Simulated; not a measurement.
Values are calculated unless marked as measured or tabulated.
Task: Spin polarisation of the 5f10 shell in Cf. Start: [Rn] 5f(up 5, down 5) 7s2; electrons of 5f are moved from spin down to spin up, other shells keep equal spins. Level of theory: scalar-relativistic Kohn-Sham, r2SCAN, spin-polarised, spherical densities, finite nucleus; meta-GGA in the generalised Kohn-Sham scheme; Fermi nuclear charge, rms radius of each element as measured or else 0.836 A^(1/3) + 0.57 fm (a radial shooting solver on a logarithmic mesh with Libxc functionals). Estimate the energy gained and the exchange splitting at a moment of 4 Bohr magnetons.

Result: At moment 4 the spin-polarisation energy is -3.012 eV and the 5f exchange splitting 3.013 eV, that is 0.753 eV per Bohr magneton; E = -I m^2/4 would give I = 0.753 eV.

Timing: of two timed runs behind this, the shorter took 0.42 s of wall time and the longer 0.67 s, on one thread (processor not recorded).
